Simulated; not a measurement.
Reactions of C2H7BSSi, SMILES `[SiH3]CBC=S`.

Program: an electronic-structure code. Geometries: PBE0-D4/def2-TZVP. ΔE: electronic, gas phase. CCSD(T)/CBS is the MP2 limit (def2-TZVPP, def2-QZVPP) plus CCSD(T) − MP2 in def2-TZVPP, frozen cores. This one scheme is used for every species, atoms too. For atomizations the MP2-based limit and the directly extrapolated one differ by several kJ/mol either way, and by 10 to 25 for some Ge, Se and Sn compounds, so smaller differences from it don't rank the levels. Functionals use def2-TZVPP. No spin–orbit coupling; open shells (•) take unrestricted orbitals. Spin–orbit coupling would lower the free atoms: a little for B, C, S, Si. def2 core potentials past Kr. Bonds to Ge, Sc, Sn, Ti are less sure, by a few kJ/mol each and by 10 to 20 or more in all where they break to atoms, as the def2 sets lack core-valence functions. Scalar relativity is left out up to krypton. One conformer a species, not always the lowest. Close contacts that the SMILES don't draw, and that count in the energies: S···B 2.17 Å in `BC=S`; S···B 2.18 Å in `[SiH3][SiH2]BC=S`; S···B 2.41 Å in `[SiH3]B1CSC1`.

```csv
reaction,CCSD(T)/CBS(def2) (kcal/mol)
`[SiH3]CBC=S` + `O[SiH3]` → `[SiH3]OBC=S` + `C[SiH3]`,?
`[SiH3]CBC=S` + `C=N` → `C=NBC[SiH3]` + `C=S`,?
`[SiH3]CBC=S` + `[CH3][GeH]([Cl])[Cl]` → `[CH3][Ge]([SiH3])([Cl])[Cl]` + `CBC=S`,-2.2
`[SiH3]CBC=S` + `[AlH2][SiH2]S` → `S=CBS` + `[AlH2][SiH2]C[SiH3]`,-6.1
`[SiH3]CBC=S` + `[OH][Ti]([F])([F])[F]` → `[F][Ti]([F])([F])[O][SiH3]` + `CBC=S`,-24.2
`[SiH3]CBC=S` + `N[SiH3]` → `BC=S` + `N[SiH2]C[SiH3]`,1.8
`[SiH3]CBC=S` → B• + 2 C• + 7 H• + S• + Si•,?
`[SiH3]CBC=S` + `[SiH3][SiH2][SnH3]` → `[SiH3][SiH2]BC=S` + `[SiH3][CH2][SnH3]`,14.1
`[SiH3]CBC=S` → `[SiH3]B1CSC1`,7.4
`[SiH3]CBC=S` + `[NH2][Sc]([OH])[Cl]` → `[NH2][Sc]([Cl])[O][SiH3]` + `CBC=S`,-23.5
```

(1) Fill in the missing values. (Estimate.)

Largest T1 diagnostic: 0.023, for `[OH][Ti]([F])([F])[F]`.

Results:

(1) Computed: `[SiH3]CBC=S` + `O[SiH3]` → `[SiH3]OBC=S` + `C[SiH3]`: -27.1 kcal/mol; `[SiH3]CBC=S` + `C=N` → `C=NBC[SiH3]` + `C=S`: -18.9 kcal/mol; `[SiH3]CBC=S` → B• + 2 C• + 7 H• + S• + Si•: +1018.4 kcal/mol.

Wall times of runs on species here (4 to 13 atoms): PBE0-D4/def2-TZVPP single point (24 runs), 0.6 to 5.5 s each on 2 to 4 threads, plus one NVIDIA H100 GPU for one of the runs; PBE0-D4/def2-TZVP vibrational analysis (21 runs), 11 s to 6.8 min each on 2 to 4 threads, plus one NVIDIA H100 GPU for one of the runs. They ran on various AMD EPYC, Arm Neoverse and Intel Xeon processors (where recorded). Some hosts and some GPUs were shared, so the times are rough. The program was a development build.
